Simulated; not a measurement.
Neutral caesium, configuration [Xe] 6p1 (not the ground configuration).

Calculated with a radial shooting solver on a logarithmic mesh with Libxc functionals: Dirac Kohn-Sham, BLYP, spin-unpolarised, spherical densities, point nucleus; open shells fill j = l - 1/2 first.

Energy parts (eV):
| part | energy |
|---|---|
| total | -212001.89 |
| kinetic | 225788.66 |
| electron-nucleus | -515457.17 |
| Hartree | 82927.82 |
| exchange-correlation | -5261.20 |

Orbitals (lengths in bohr, moments of r in powers of bohr; <r^-3> diverges for s and p1/2; r(max) is where P^2 peaks):
| orbital | occ. | eigenvalue (eV) | <1/r> | r(max) | <r^-3> | <r> | small-component weight |
|---|---|---|---|---|---|---|---|
| 1s1/2 | 2 | -35777.85 | 59.41 | 0.01678 | - | 0.02611 | 4.12e-02 |
| 2s1/2 | 2 | -5610.832 | 13.92 | 0.09502 | - | 0.1117 | 8.86e-03 |
| 2p1/2 | 2 | -5278.790 | 13.90 | 0.07269 | - | 0.09402 | 8.90e-03 |
| 2p3/2 | 4 | -4926.357 | 12.73 | 0.07767 | 5926 | 0.09991 | 8.41e-03 |
| 3s1/2 | 2 | -1166.962 | 4.988 | 0.2727 | - | 0.2988 | 2.66e-03 |
| 3p1/2 | 2 | -1028.275 | 4.900 | 0.2592 | - | 0.2887 | 2.60e-03 |
| 3p3/2 | 4 | -960.7545 | 4.610 | 0.2702 | 1162 | 0.3005 | 2.47e-03 |
| 3d3/2 | 4 | -716.9931 | 4.470 | 0.2185 | 188.0 | 0.2714 | 2.35e-03 |
| 3d5/2 | 6 | -702.6562 | 4.396 | 0.2216 | 172.7 | 0.2751 | 2.31e-03 |
| 4s1/2 | 2 | -220.8294 | 2.036 | 0.6428 | - | 0.6947 | 7.90e-04 |
| 4p1/2 | 2 | -171.0759 | 1.928 | 0.6565 | - | 0.7206 | 7.26e-04 |
| 4p3/2 | 4 | -157.2727 | 1.834 | 0.6807 | 238.1 | 0.7483 | 6.83e-04 |
| 4d3/2 | 4 | -76.4047 | 1.599 | 0.7161 | 30.63 | 0.8311 | 5.41e-04 |
| 4d5/2 | 6 | -74.1165 | 1.575 | 0.7243 | 27.88 | 0.8415 | 5.30e-04 |
| 5s1/2 | 2 | -27.6415 | 0.7590 | 1.541 | - | 1.738 | 1.54e-04 |
| 5p1/2 | 2 | -15.5361 | 0.6480 | 1.724 | - | 2.018 | 1.15e-04 |
| 5p3/2 | 4 | -13.8853 | 0.6143 | 1.801 | 28.10 | 2.117 | 1.04e-04 |
| 6p1/2 | 1 | -1.1581 | 0.1651 | 6.344 | - | 7.517 | 7.53e-06 |
| 6p3/2 | 0 | -1.0737 | 0.1579 | 6.632 | 1.448 | 7.838 | 6.94e-06 |

The highest occupied level is 6p1/2 at -1.158 eV. Summed over all electrons, <r^2> = 116.1 bohr^2, which gives a Langevin (diamagnetic) susceptibility term of -92 x 10^-6 cm^3/mol.

Run time: the run behind this needed 3.7 s of wall time on one thread (processor not recorded).
